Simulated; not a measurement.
Consider the formal exchange of groups at a Ge–B bond: `[BH2][GeH2][CH3]` + `C#CF` → `[CH3][GeH2][C]#CF` + BH₃.

Calculated with an electronic-structure code (gas phase, PBE0-D4/def2-TZVP geometries, no zero-point term in ΔE). CCSD(T)/CBS adds triple-zeta CCSD(T) − MP2 to the extrapolated MP2 energy (def2 sets, frozen cores). This one scheme is used for every species. DFT in def2-TZVPP. B3LYP here is the variant with VWN-RPA as its local correlation; programs differ in this. HSE06 is defined as in plane-wave codes. For Ge outer-core shells are correlated without core-valence functions, which leaves a few kJ/mol of doubt a bond. Scalar relativity is left out up to krypton.

`[BH2][GeH2][CH3]`:

Z-matrix (Å, degrees):
```
Ge
C 1 1.959
B 1 2.058 2 115.1
H 1 1.547 2 109.0 3 -121.8
H 1 1.546 2 109.2 3 123.0
H 2 1.091 1 110.2 3 59.4
H 2 1.091 1 110.2 3 -60.2
H 2 1.090 1 110.7 3 179.6
H 3 1.195 1 119.9 2 178.0
H 3 1.196 1 122.3 2 -2.4
```

`C#CF`:

```xyz
4

C     0.457   -0.071   -0.454
C    -0.384    0.060    0.381
F    -1.280    0.199    1.271
H     1.207   -0.188   -1.198
```

`[CH3][GeH2][C]#CF`:

```xyz
10

C     1.400    0.861    0.155
Ge   -0.371    0.549   -0.591
C    -1.087   -1.048    0.149
C    -1.526   -2.061    0.626
F    -1.991   -3.131    1.128
H     1.828    1.775   -0.259
H     2.056    0.023   -0.083
H     1.335    0.960    1.239
H    -1.332    1.699   -0.246
H    -0.312    0.375   -2.117
```

BH₃:

Z-matrix (Å, degrees):
```
B
H 1 1.193
H 1 1.193 2 120.0
H 1 1.193 2 120.0 3 180.0
```

```json
{"level": "PBE-D4", "ΔE (kJ/mol)": "-26.1", "difference from CCSD(T)/CBS": "9.5"}
{"level": "revPBE-D4", "ΔE (kJ/mol)": "-28.7", "difference from CCSD(T)/CBS": "6.9"}
{"level": "r2SCAN-D4", "ΔE (kJ/mol)": "-33.9", "difference from CCSD(T)/CBS": "1.7"}
{"level": "B97M-V", "ΔE (kJ/mol)": "-34.4", "difference from CCSD(T)/CBS": "1.2"}
{"level": "PBE0-D4", "ΔE (kJ/mol)": "-30.8", "difference from CCSD(T)/CBS": "4.8"}
{"level": "B3LYP-D4", "ΔE (kJ/mol)": "-35.2", "difference from CCSD(T)/CBS": "0.4"}
{"level": "r2SCANh-D4", "ΔE (kJ/mol)": "-34.6", "difference from CCSD(T)/CBS": "1.0"}
{"level": "r2SCAN0-D4", "ΔE (kJ/mol)": "-35.6", "difference from CCSD(T)/CBS": "0.0"}
{"level": "HSE06-D4", "ΔE (kJ/mol)": "-30.9", "difference from CCSD(T)/CBS": "4.7"}
{"level": "BHLYP-D4", "ΔE (kJ/mol)": "-40.8", "difference from CCSD(T)/CBS": "-5.2"}
{"level": "CAM-B3LYP-D4", "ΔE (kJ/mol)": "-36.6", "difference from CCSD(T)/CBS": "-1.0"}
{"level": "ωB97X-V", "ΔE (kJ/mol)": "-37.6", "difference from CCSD(T)/CBS": "-2.0"}
{"level": "ωB97M-V", "ΔE (kJ/mol)": "-37.2", "difference from CCSD(T)/CBS": "-1.6"}
{"level": "B2PLYP", "ΔE (kJ/mol)": "-40.3", "difference from CCSD(T)/CBS": "-4.7"}
{"level": "PBE-QIDH", "ΔE (kJ/mol)": "-39.8", "difference from CCSD(T)/CBS": "-4.2"}
{"level": "PBE", "ΔE (kJ/mol)": "-25.2", "difference from CCSD(T)/CBS": "10.4"}
{"level": "BLYP", "ΔE (kJ/mol)": "-30.6", "difference from CCSD(T)/CBS": "5.0"}
{"level": "r2SCAN", "ΔE (kJ/mol)": "-33.5", "difference from CCSD(T)/CBS": "2.1"}
{"level": "PBE0", "ΔE (kJ/mol)": "-29.9", "difference from CCSD(T)/CBS": "5.7"}
{"level": "B3LYP", "ΔE (kJ/mol)": "-33.8", "difference from CCSD(T)/CBS": "1.8"}
{"level": "r2SCANh", "ΔE (kJ/mol)": "-34.2", "difference from CCSD(T)/CBS": "1.4"}
{"level": "r2SCAN0", "ΔE (kJ/mol)": "-35.2", "difference from CCSD(T)/CBS": "0.4"}
{"level": "HSE06", "ΔE (kJ/mol)": "-30.1", "difference from CCSD(T)/CBS": "5.5"}
{"level": "BHLYP", "ΔE (kJ/mol)": "-39.6", "difference from CCSD(T)/CBS": "-4.0"}
{"level": "CAM-B3LYP", "ΔE (kJ/mol)": "-35.7", "difference from CCSD(T)/CBS": "-0.1"}
{"level": "RPA@PBE/def2-TZVPP", "ΔE (kJ/mol)": "-44.8", "difference from CCSD(T)/CBS": "-9.2"}
{"level": "HF/def2-SVP", "ΔE (kJ/mol)": "-48.6", "difference from CCSD(T)/CBS": "-13.0"}
{"level": "MP2/def2-SVP", "ΔE (kJ/mol)": "-47.3", "difference from CCSD(T)/CBS": "-11.7"}
{"level": "CCSD/def2-SVP", "ΔE (kJ/mol)": "-39.4", "difference from CCSD(T)/CBS": "-3.8"}
{"level": "CCSD(T)/def2-SVP", "ΔE (kJ/mol)": "-40.3", "difference from CCSD(T)/CBS": "-4.7"}
{"level": "HF/def2-TZVPP", "ΔE (kJ/mol)": "-49.8", "difference from CCSD(T)/CBS": "-14.2"}
{"level": "MP2/def2-TZVPP", "ΔE (kJ/mol)": "-49.5", "difference from CCSD(T)/CBS": "-13.9"}
{"level": "SCS-MP2/def2-TZVPP", "ΔE (kJ/mol)": "-50.6", "difference from CCSD(T)/CBS": "-15.0"}
{"level": "CCSD/def2-TZVPP", "ΔE (kJ/mol)": "-40.9", "difference from CCSD(T)/CBS": "-5.3"}
{"level": "CCSD(T)/def2-TZVPP", "ΔE (kJ/mol)": "-41.5", "difference from CCSD(T)/CBS": "-5.9"}
{"level": "HF/def2-QZVPP", "ΔE (kJ/mol)": "-49.8", "difference from CCSD(T)/CBS": "-14.2"}
{"level": "MP2/def2-QZVPP", "ΔE (kJ/mol)": "-46.1", "difference from CCSD(T)/CBS": "-10.5"}
{"level": "SCS-MP2/def2-QZVPP", "ΔE (kJ/mol)": "-47.5", "difference from CCSD(T)/CBS": "-11.9"}
{"level": "HF/CBS(def2)", "ΔE (kJ/mol)": "-49.8", "difference from CCSD(T)/CBS": "-14.2"}
{"level": "CCSD/CBS(def2)", "ΔE (kJ/mol)": "-34.9", "difference from CCSD(T)/CBS": "0.7"}
{"level": "CCSD(T)/CBS", "ΔE (kJ/mol)": "-35.6", "difference from CCSD(T)/CBS": "0"}
```

Largest T1 diagnostic among the species: 0.013.

At CCSD(T), def2-SVP lies −4.7 kJ/mol from the extrapolated value and def2-TZVPP −5.9 kJ/mol. Leaving LDA and LC-ωPBE aside and taking each functional with its dispersion term where it has one, the values spread over 14.6 kJ/mol, from BHLYP-D4 to PBE-D4. LDA lies +5.5 kJ/mol from PBE without D4.

CCSD(T)/CBS has its own doubt, a few kJ/mol and more with outer-core shells, so smaller differences from it don't rank the levels.

Wall-clock times of runs on species here (4 to 10 atoms): HSE06-D4/def2-TZVPP single point, 0.45 s on 2 threads; BHLYP-D4/def2-TZVPP single point (4 runs), 0.4 to 4.2 s each on 2 to 4 threads; r2SCAN0-D4/def2-TZVPP single point (4 runs), 0.7 to 3 s each on 2 to 4 threads; CCSD(T)/def2-SVP single point (4 runs), 0.3 to 4.3 s each on 2 to 4 threads; PBE0-D4/def2-TZVP relaxation (4 runs), 2 to 15 s each on 2 to 4 threads; PBE0-D4/def2-TZVP vibrational analysis (4 runs), 3.5 s to 1.8 min each on 2 to 4 threads. They ran on AMD EPYC 7R13 or Intel Xeon 6975P-C (where recorded). Some hosts were shared, and the program was a development build.
